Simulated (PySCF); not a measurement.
Species: CH₇GeOP.
Atom-mapped SMILES: `[CH3:1][O:2][GeH2:3][PH2:4]` (hydrogens: H5, H6, H7 on C1; H8, H9 on Ge3; H10, H11 on P4)

Geometry (PBE0-D3(BJ)/def2-SVP, Å), atoms numbered from 1 in this order:
```xyz
11
CH7GeOP angstrom
C     -1.9357    0.3313    0.0047
O     -0.6203    0.6644    0.3400
Ge     0.7194   -0.3658   -0.2330
P      2.6037    0.6550    0.6375
H     -2.1077    0.3157   -1.0900
H     -2.2422   -0.6547    0.4065
H     -2.6098    1.0892    0.4352
H      0.5484   -1.7878    0.3491
H      0.6614   -0.4263   -1.7781
H      3.4728   -0.1123   -0.2017
H      2.5348    1.7354   -0.2951
```

The closed-shell ground state was solved at several levels (PySCF, density fitting, gas phase). The calculation is non-relativistic and has no spin–orbit coupling, an omission that weighs most on germanium.

| level | basis functions | HOMO (eV) | LUMO (eV) | gap (eV) | dipole (D) |
| --- | --- | --- | --- | --- | --- |
| CAM-B3LYP/def2-SVPD | 161 | -8.94 | 0.66 | 9.60 | 1.55 |
| PBE0/pcSseg-1 | 134 | -7.70 | 0.05 | 7.75 | 1.78 |

(1) What might KT2/pcSseg-2 (276 basis functions) give for the same quantities?

(2) Over all these levels, which gives the widest orbital gap and which the narrowest?

(3) How far do the dipole and the HOMO energy spread over the levels?

Results:

(1) HOMO -6.41 eV, LUMO -1.09 eV, gap 5.32 eV, dipole 1.34 D.

(2) CAM-B3LYP/def2-SVPD (range-separated hybrid) has the widest, 9.60 eV, and KT2/pcSseg-2 (GGA) the narrowest, 5.32 eV. Functional and basis both differ between the two, so the spread mixes both effects.

(3) The dipole runs from 1.34 to 1.78 D (mean 1.56 D) and the HOMO from -8.94 to -6.41 eV.

One conformer stands for the species.

Wall time of the runs with 11 atoms in the input: PBE0/pcSseg-1 NMR shielding, 12 s; KT2/pcSseg-2 NMR shielding, 44 s; TDDFT CAM-B3LYP/def2-SVPD, 1.9 min. They ran on one thread (processor not recorded). The times give a sense of scale, and aren't a controlled comparison.
